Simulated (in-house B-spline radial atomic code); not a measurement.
Orbital energies and mean radii along the 63-electron series, configuration [Kr] 4d10 4f14 5s2 5p1. The effective charge is n√(-2ε), a non-relativistic measure. Computed with an all-electron radial atomic-structure program (B-spline basis): non-relativistic Hartree-Fock, average of the configuration, point nuclei.

For ions that NIST doesn't list, the configuration is carried over from the isoelectronic series.

This level leaves out relativity, spin-orbit splitting included, which matters for heavy ions.

| ion | Z | energy of 5p (Eh) | mean radius of 5p (bohr) | energy of 3p (Eh) | mean radius of 3p (bohr) | energy of 5s (Eh) | mean radius of 5s (bohr) | energy of 4s (Eh) | mean radius of 4s (bohr) | effective charge of 5p |
| --- | --- | --- | --- | --- | --- | --- | --- | --- | --- | --- |
| Rf41+ | 104 | -55.438 | 0.56207 | -267.64 | 0.14071 | -58.002 | 0.55657 | -112.51 | 0.30554 | 52.649 |
| Db42+ | 105 | -57.663 | 0.55314 | -275.31 | 0.13917 | -60.28 | 0.54806 | -116.39 | 0.30171 | 53.695 |
| Sg43+ | 106 | -59.928 | 0.5445 | -283.09 | 0.13767 | -62.599 | 0.53982 | -120.33 | 0.29797 | 54.74 |
| Bh44+ | 107 | -62.234 | 0.53613 | -290.98 | 0.13619 | -64.959 | 0.53183 | -124.33 | 0.29433 | 55.783 |
| Hs45+ | 108 | -64.581 | 0.52803 | -298.99 | 0.13475 | -67.359 | 0.52408 | -128.4 | 0.29077 | 56.825 |
| Mt46+ | 109 | -66.968 | 0.52019 | -307.1 | 0.13334 | -69.8 | 0.51657 | -132.53 | 0.2873 | 57.865 |
| Ds47+ | 110 | -69.395 | 0.51258 | -315.33 | 0.13195 | -72.281 | 0.50927 | -136.73 | 0.2839 | 58.905 |
| Rg48+ | 111 | ? | ? | ? | ? | ? | ? | ? | ? | ? |
| Cn49+ | 112 | -74.372 | 0.49803 | -332.13 | 0.12927 | -77.365 | 0.49531 | -145.3 | 0.27735 | 60.98 |
| Fl51+ | 114 | ? | ? | ? | ? | ? | ? | ? | ? | ? |
| Mc52+ | 115 | -82.14 | 0.47775 | -358.17 | 0.12544 | -85.295 | 0.47578 | -158.65 | 0.26806 | 64.086 |
| Lv53+ | 116 | ? | ? | ? | ? | ? | ? | ? | ? | ? |
| Ts54+ | 117 | -87.521 | 0.46515 | -376.09 | 0.123 | -90.783 | 0.46362 | -167.86 | 0.26221 | 66.152 |
| Og55+ | 118 | -90.272 | 0.4591 | -385.22 | 0.12182 | -93.588 | 0.45778 | -172.56 | 0.25937 | 67.183 |

Problem. Fill in the row of Rg48+.

Solution. energy of 5p (Eh): -71.863; mean radius of 5p (bohr): 0.50519; energy of 3p (Eh): -323.68; mean radius of 3p (bohr): 0.1306; energy of 5s (Eh): -74.803; mean radius of 5s (bohr): 0.50219; energy of 4s (Eh): -140.98; mean radius of 4s (bohr): 0.28059; effective charge of 5p: 59.943.

Problem. Fill in the row of Fl51+.

Solution. energy of 5p (Eh): -79.51; mean radius of 5p (bohr): 0.48432; energy of 3p (Eh): -349.38; mean radius of 3p (bohr): 0.12669; energy of 5s (Eh): -82.611; mean radius of 5s (bohr): 0.48211; energy of 4s (Eh): -154.14; mean radius of 4s (bohr): 0.27109; effective charge of 5p: 63.052.

Problem. Fill in the row of Lv53+.

Solution. energy of 5p (Eh): -84.81; mean radius of 5p (bohr): 0.47136; energy of 3p (Eh): -367.07; mean radius of 3p (bohr): 0.12421; energy of 5s (Eh): -88.019; mean radius of 5s (bohr): 0.46962; energy of 4s (Eh): -163.22; mean radius of 4s (bohr): 0.2651; effective charge of 5p: 65.119.

Problem. How does the screening of 5p change?

Solution. Z less the effective charge goes from 51.35 at Z = 104 to 50.82 at Z = 118.

Time and hardware: 14 timed runs behind this needed 0.06 to 0.25 s of wall time each (median 0.08 s), on one thread (processor not recorded).
